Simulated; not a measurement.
Pd2+, configuration [Ar] 3d10 4s1.75 4p6 4d8.25 (fractional occupations, a model configuration). Calculated with a radial shooting solver on a logarithmic mesh with Libxc functionals: Dirac Kohn-Sham, PBE, spin-unpolarised, spherical densities, finite nucleus; open shells fill j = l - 1/2 first; Fermi nuclear charge, rms radius 4.5318 fm.

Normalised radial functions P(r) = r R(r) (large component), r in bohr:

r          3d5/2    4s1/2    4p1/2
0.001864  0.0000   0.0760   0.0038
0.002427  0.0000   0.0948   0.0055
0.003161  0.0001   0.1173   0.0082
0.004115  0.0002   0.1433   0.0122
0.005402  0.0004   0.1733   0.0186
0.007034  0.0008   0.2040   0.0281
0.009159  0.0018   0.2331   0.0425
0.01193   0.0037   0.2553   0.0638
0.01565   0.0079   0.2627   0.0959
0.02038   0.0161   0.2435   0.1394
0.02654   0.0324   0.1860   0.1968
0.03484   0.0648   0.0768   0.2681
0.04537   0.1228  -0.0766   0.3394
0.05907   0.2237  -0.2529   0.3916
0.07692   0.3871  -0.3970   0.3898
0.101     0.6377  -0.4247   0.2876
0.1315    0.9566  -0.2582   0.0659
0.1712    1.3054   0.0955  -0.2449
0.2229    1.5906   0.4913  -0.5278
0.2926    1.6917   0.6663  -0.6020
0.381     1.5235   0.3935  -0.3281
0.4961    1.1312  -0.2569   0.2348
0.646     0.6663  -0.9229   0.8237
0.8479    0.2886  -1.2058   1.1300
1.104     0.0902  -0.9924   1.0133
1.438     0.0184  -0.5642   0.6546
1.887     0.0020  -0.2136   0.2985
2.457     0.0001  -0.0542   0.0969
3.199     0.0000  -0.0082   0.0204
4.166     0.0000  -0.0006   0.0025

3d5/2: eigenvalue -349.35 eV, 0 radial nodes, <r> = 0.359 bohr, 90 % of the charge inside 0.569 bohr. 4s1/2: eigenvalue -110.87 eV, 3 radial nodes at r = 0.0401, 0.161, 0.452 bohr, <r> = 0.942 bohr, 90 % of the charge inside 1.37 bohr. 4p1/2: eigenvalue -79.574 eV, 2 radial nodes at r = 0.140, 0.449 bohr, <r> = 1.01 bohr, 90 % of the charge inside 1.49 bohr.

Run time: the run behind this took 0.11 s of wall time on one thread (processor not recorded).
